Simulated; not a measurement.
Reaction (substitution at a C–N bond): `NC(F)(F)[SiH3]` + HCl → `FC(F)([SiH3])Cl` + NH₃

Computed with an electronic-structure code on PBE0-D4/def2-TZVP structures; ΔE is electronic, products minus reactants. CBS: MP2 limit from def2 TZ/QZ plus the TZ coupled-cluster correction, frozen cores. This one scheme is used for every species. DFT in def2-TZVPP. B3LYP here is the variant with VWN-RPA as its local correlation; programs differ in this. Each species was taken in one conformer, which may not be the lowest.

Task: Is it downhill or uphill in electronic energy at CCSD(T)/CBS, and by how much? (Best estimate.)

Result: Computed: Uphill: ΔE = +16.3 kJ/mol.

Task: What do these levels give: PBE0-D4, B3LYP, HF/def2-TZVPP, SCS-MP2/def2-TZVPP, HF/def2-QZVPP, MP2/CBS(def2)? (An estimate is asked.)

Result: the program gave: PBE0-D4 17.7, B3LYP 16.6, HF/def2-TZVPP 27.3, SCS-MP2/def2-TZVPP 17.3, HF/def2-QZVPP 26.9, MP2/CBS(def2) 12.6 kJ/mol.

Largest T1 diagnostic among the species: 0.012.

From PBE to PBE0 (25 % exact exchange), in def2-TZVPP and without D4, ΔE moves by +5.1 kJ/mol. In def2-TZVPP, CCSD(T) changes the Hartree–Fock value by −7.1 kJ/mol (the triples alone add −2.6 kJ/mol) and MP2 changes it by −10.9 kJ/mol.

Wall-clock times of runs on species here (2 to 10 atoms): PBE0-D4/def2-TZVPP single point (4 runs), 0.2 to 2.5 s each; CCSD(T)/def2-TZVPP single point (4 runs), 0.25 s to 1.8 min each. They ran on 2 to 4 threads of various AMD EPYC and Arm Neoverse processors (where recorded). Some hosts were shared, and the program was a development build.
